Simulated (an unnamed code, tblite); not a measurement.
InMe3 adduct: gap (eV) at several levels, gas phase, relaxed structures; the unnamed code, xTB through tblite. Core potentials for In in the def2 sets, no spin–orbit coupling. The structures are stationary points that may keep the symmetry of their start.

```
                species    state            geometry  GFN1-xTB  GFN2-xTB  PBE-D4/def2-SVP  PBE0-D4/def2-SVP  PBE0-D4/def2-TZVP  r2SCAN0-D4/def2-TZVP
  In(H2S)Me3 (C3H11InS)  singlet  r2SCAN-D4/def2-SVP      5.09      3.62             4.63              6.87               6.42                  6.75
In(NHMe2)Me3 (C5H16InN)  singlet     PBE-D4/def2-SVP      5.15      4.79             5.18              7.24               6.78                  7.29
```

Estimate the rows for In(NH2tBu)Me3 (C7H20InN) (singlet, PBE-D4/def2-SVP geometry).


```
                 species    state         geometry  GFN1-xTB  GFN2-xTB  PBE-D4/def2-SVP  PBE0-D4/def2-SVP  PBE0-D4/def2-TZVP  r2SCAN0-D4/def2-TZVP
In(NH2tBu)Me3 (C7H20InN)  singlet  PBE-D4/def2-SVP      5.06      4.76             4.88              6.93               6.48                  6.96
```

Over the 3 species that have every level, the mean is 5.10 at GFN1-xTB, 4.39 at GFN2-xTB, 4.90 at PBE-D4/def2-SVP, 7.01 at PBE0-D4/def2-SVP, 6.56 at PBE0-D4/def2-TZVP, 7.00 at r2SCAN0-D4/def2-TZVP. Orbital gaps grow with the share of exact exchange and aren't one observable across functionals.

The unnamed code was a development build.
